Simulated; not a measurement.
Values are calculated unless marked as measured or tabulated.
Ce4+, 54 electrons, occupied as [Xe].

Code: a radial shooting solver on a logarithmic mesh with Libxc functionals. Model: Dirac Kohn-Sham, PBE, spin-unpolarised, spherical densities, point nucleus.

Energy parts (eV):
| part | energy |
|---|---|
| total | -241159.92 |
| kinetic | 258767.78 |
| electron-nucleus | -585074.92 |
| Hartree | 90824.13 |
| exchange-correlation | -5676.91 |

Orbitals (lengths in bohr, moments of r in powers of bohr; r(max) is where P^2 peaks):
orbital  occ.  eigenvalue (eV)      <r^2>   r(max)   <1/r>      <r>
1s1/2       2        -40279.78  0.0008207  0.01574   63.36  0.02457
2s1/2       2        -6484.325    0.01300  0.08921   14.93   0.1047
2p1/2       2        -6124.103   0.009536  0.06798   14.91  0.08795
2p3/2       4        -5677.567    0.01080  0.07324   13.51  0.09416
3s1/2       2        -1432.539    0.08863   0.2549   5.389   0.2783
3p1/2       2        -1280.109    0.08354   0.2416   5.301   0.2681
3p3/2       4        -1192.371    0.09107   0.2530   4.951   0.2802
3d3/2       4        -926.0096    0.07459   0.2034   4.815   0.2514
3d5/2       6        -907.1792    0.07673   0.2066   4.727   0.2552
4s1/2       2        -325.2112     0.4552   0.5926   2.241   0.6353
4p1/2       2        -268.4658     0.4852   0.6017   2.139   0.6533
4p3/2       4        -249.4191     0.5254   0.6258   2.025   0.6800
4d3/2       4        -156.1281     0.6195   0.6453   1.813   0.7315
4d5/2       6        -152.7554     0.6352   0.6531   1.785   0.7408
5s1/2       2         -78.8032      2.383    1.345  0.9138    1.460
5p1/2       2         -62.2822      2.871    1.453  0.8258    1.599
5p3/2       4         -59.0498      3.100    1.511  0.7884    1.662

The highest occupied level is 5p3/2 at -59.050 eV. The density falls to 0.001 e/bohr^3 at r = 3.31 bohr. Summed over all electrons, <r^2> = 34.74 bohr^2, which gives a Langevin (diamagnetic) susceptibility term of -27.5 x 10^-6 cm^3/mol.

Cost: the run behind this took 0.18 s of wall time on one thread (processor not recorded).
